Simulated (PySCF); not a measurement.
Here is a job for PySCF.
```python
from pyscf import gto, scf, dft, tdscf

mol = gto.Mole()
mol.atom = '''
    B    -0.00000000   -0.00000000   -0.64034455
    F     0.00000000    0.00000000    0.55728834
    H    -0.00000000   -0.00000000   -1.81387235
'''
mol.basis = 'cc-pvdz'
mol.charge = 1
mol.verbose = 3
mol.build()

mf = dft.RKS(mol)
mf.xc = 'bhandhlyp'
mf.kernel()
td = mf.TDA()
td.nstates = 5
td.kernel()
td.analyze()
```

Q: Estimate the HOMO-LUMO gap that BHANDHLYP/cc-pVDZ, TDA in PySCF returns for this input.

A: 15.80 eV

Q: Work out the nuclear repulsion energy, which depends only on the nuclear charges and positions in the input.

A: 24.1466 Eh

Q: What is the computed lowest singlet excitation energy (BHANDHLYP/cc-pVDZ, TDA)?

A: 11.79 eV
